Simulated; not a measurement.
Cf3+, configuration [Rn] 5f8 7f1 (not the ground configuration). All-electron calculation, Dirac Kohn-Sham, PBE, spin-unpolarised, spherical densities, finite nucleus; open shells are shared between the two j in proportion to 2j + 1; Fermi nuclear charge, rms radius 5.84 fm (estimated from 0.836 A^(1/3) + 0.57 fm). Program: a radial shooting solver on a logarithmic mesh with Libxc functionals.

Normalised radial functions P(r) = r R(r) (large component), r in bohr:

r,6s1/2
0.0008526,0.0778
0.001203,0.0947
0.001683,0.1125
0.002374,0.1303
0.003349,0.1440
0.004686,0.1478
0.00661,0.1333
0.009324,0.0902
0.01305,0.0136
0.0184,-0.0935
0.02596,-0.1927
0.03633,-0.2109
0.05124,-0.0758
0.07228,0.1782
0.1011,0.3042
0.1427,0.0430
0.2013,-0.3787
0.2816,-0.2503
0.3972,0.4255
0.5603,0.4919
0.7841,-0.3943
1.106,-1.0651
1.56,-0.8230
2.183,-0.3083
3.08,-0.0510
4.344,-0.0030
6.079,0.0000
8.575,0.0000
12.1,0.0000
16.93,0.0000
23.87,0.0000

6s1/2: eigenvalue -95.055 eV, 5 radial nodes at r = 0.0137, 0.0572, 0.147, 0.322, 0.689 bohr, <r> = 1.27 bohr, 90 % of the charge inside 1.80 bohr.

Cost: the calculation behind this took 0.22 s of wall time on one thread (processor not recorded).
